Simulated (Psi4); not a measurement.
The Psi4 input:
```
memory 2 GB

molecule mol {
1 1
  C    -0.019277    0.751129    0.000910
  O    -0.019451   -0.710029    0.073094
  H    -1.053935    1.084796    0.062118
  H     0.899563   -1.056043    0.066199
  H     0.525466    1.124354    0.866679
  H     0.439888    1.112447   -0.918223
  H    -0.539715   -1.092092   -0.666982
}

set basis pcseg-1
set reference rks

energy('pbe0-dh')
print_variables()
```

What does this run give for the nuclear repulsion energy, number of basis functions, total energy?


The nuclear repulsion energy is 46.4113 Eh. The number of basis functions is 53. The total energy is -231.694330 Ry.
